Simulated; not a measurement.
# A ladder of methods for C2H4ClSi (SMILES C=C[SiH]Cl)

C2H4ClSi has 8 atoms, charge 0, and is taken as a doublet. SMILES: `C=C[SiH]Cl`. Geometry: optimised at B3LYP/def2-SVP.

```xyz
8

C     0.6609    1.0501   -0.6639
C     0.6159   -0.0624    0.0920
Si   -0.9238   -0.6470    0.9513
Cl   -1.0201   -2.7349    0.9893
H    -0.2342    1.6457   -0.8792
H     1.5954    1.4121   -1.1073
H     1.5476   -0.6121    0.2794
H    -2.1493   -0.1087    0.2824
```

Quantity: the dissociation energy of the H8–Si3 bond into doublet H and singlet C2H3ClSi (shapes relaxed at B3LYP/def2-SVP, no zero-point term), in eV. The values are calculated.

```csv
level,kind,program,value (eV),CPU time (all runs)
UHF/def2-SVP,Hartree–Fock,unnamed code,2.43,3.2 s
UPBE/def2-SVP,GGA,unnamed code,2.53,4.9 s
UB3LYP/def2-SVP,global hybrid,unnamed code,2.57,6.8 s
UPBE0-D4/def2-SVP,global hybrid,unnamed code,2.64,7.3 s
U-wB97M-V/def2-SVP,range-separated hybrid,unnamed code,2.47,32 s
UCAM-B3LYP/def2-SVP,range-separated hybrid,unnamed code,2.63,7.8 s
UB2PLYP/def2-SVP,double hybrid,unnamed code,2.53,8.7 s
RPA@PBE/def2-SVP,RPA,unnamed code,2.37,9.5 s
```

The values span 2.37 to 2.64 eV. Spin contamination of the reference (⟨S²⟩ at least 0.1 too high) touches UHF/def2-SVP (up to 0.15 too high). A fragment with an even electron count was run as a singlet and may have a lower triplet. Measured bond enthalpies also hold zero-point and thermal terms, a few tenths of an eV less. CPU times are rough (shared hosts, several kinds of processor and program).

Hardware used for the timed runs behind this: one thread of Arm Neoverse V1. The machines were shared with other jobs. The program was a development build.
